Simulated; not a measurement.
Ho13+, configuration [Kr] 4d10 4f7 5s1 (not the ground configuration). Calculated with a radial shooting solver on a logarithmic mesh with Libxc functionals: scalar-relativistic Kohn-Sham, r2SCAN, spin-unpolarised, spherical densities, finite nucleus; meta-GGA in the generalised Kohn-Sham scheme; Fermi nuclear charge, rms radius 5.2022 fm.

Local quantities along the radius. ELF = 1/(1 + alpha^2) is the electron localisation function; alpha = (tau - tau_W)/tau_unif compares the Pauli kinetic energy density with that of the uniform gas; -r V(r) is the screened charge that the Kohn-Sham potential presents (atomic units). tau is taken from the large components.

r (bohr)    ELF    alpha  -r V(r)
0.001952  0.999  0.02728    66.31
0.002562  0.999  0.03061    66.08
0.003362  0.999  0.03595    65.78
0.004413  0.998  0.04466    65.38
0.005839  0.996  0.06008    64.85
0.007665  0.992  0.08753    64.19
0.01006   0.980   0.1417    63.36
0.01321   0.937   0.2583    62.31
0.01747   0.780   0.5304    60.95
0.02293   0.482    1.036    59.19
0.0301    0.327    1.435    57.23
0.03951   0.448    1.110    54.85
0.05186   0.682   0.6828    52.13
0.06862   0.732   0.6048    48.76
0.09007   0.516   0.9687    44.97
0.1182    0.343    1.384    40.77
0.1552    0.578   0.8549    36.67
0.2053    0.737   0.5971    32.10
0.2695    0.449    1.108    27.57
0.3538    0.261    1.682    23.31
0.4643    0.661   0.7154    20.05
0.6095    0.709   0.6409    17.06
0.8064    0.442    1.123    15.04
1.059     0.162    2.272    14.02
1.389     0.063    3.872    13.57
1.824     0.012    9.096    13.28
2.413     0.000    57.01    13.09

On this mesh the ELF has minima near r = 0.030, 0.12, 0.31 bohr, which separate the shells, and maxima near 0.060 (0.74), 0.21 (0.74), 0.53 (0.73).

Run time: the calculation behind this took 0.11 s on one thread of Arm Neoverse V2. The host was shared, so the time is rough.
